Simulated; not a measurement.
Task: Coulomb parameter of the 4d shell of the zirconium ion Zr+ in the model configuration [Kr] 4d1 5s1 5p1, as a second difference U = [E(n + 0.25) + E(n - 0.25) - 2 E(n)] / (0.25)^2 with all orbitals relaxed. "Bare": the charge of the atom changes with n. "Screened": the 5p shell takes up the change at fixed total charge, which measures U(4d,4d) + U(5p,5p) - 2 U(4d,5p). All-electron calculation, scalar-relativistic Kohn-Sham, PBEsol, spin-unpolarised, spherical densities, finite nucleus; Fermi nuclear charge, rms radius 4.2694 fm. Program: a radial shooting solver on a logarithmic mesh with Libxc functionals. Estimate both.

Result: U(bare) = 9.430 eV, U(screened by 5p) = 1.877 eV, against the Slater integral F0(4d,4d) = 12.453 eV with frozen orbitals.

Timing: 5 timed runs behind this took 0.15 s of wall time each, on one thread (processor not recorded).
